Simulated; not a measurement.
Species: At78+. Configuration: [He] 2s2 2p3 (the NIST ground configuration). Calculated with a radial shooting solver on a logarithmic mesh with Libxc functionals: scalar-relativistic Kohn-Sham, BLYP, spin-polarised, spherical densities, finite nucleus; open shells are filled with parallel spins first (spin-orbit coupling, left out, can overturn this in heavy ions); Fermi nuclear charge, rms radius 5.5391 fm. Some entries of the table are withheld. Estimate them.

orbital  occ.  eigenvalue (eV)  r(max) (bohr)
1s up       1              (1)       0.009295
1s down     1              (2)       0.009291
2s up       1              (3)        0.05345
2s down     1              (4)        0.05351
2p up       3              (5)        0.04447
2p down     0              (6)        0.04455

Answer. 
(1) 1s up eigenvalue (eV): -104951.0
(2) 1s down eigenvalue (eV): -104887.4
(3) 2s up eigenvalue (eV): -25533.13
(4) 2s down eigenvalue (eV): -25421.62
(5) 2p up eigenvalue (eV): -23059.28
(6) 2p down eigenvalue (eV): -22931.74

The run behind this took 0.07 s (wall time) on one thread (processor not recorded).
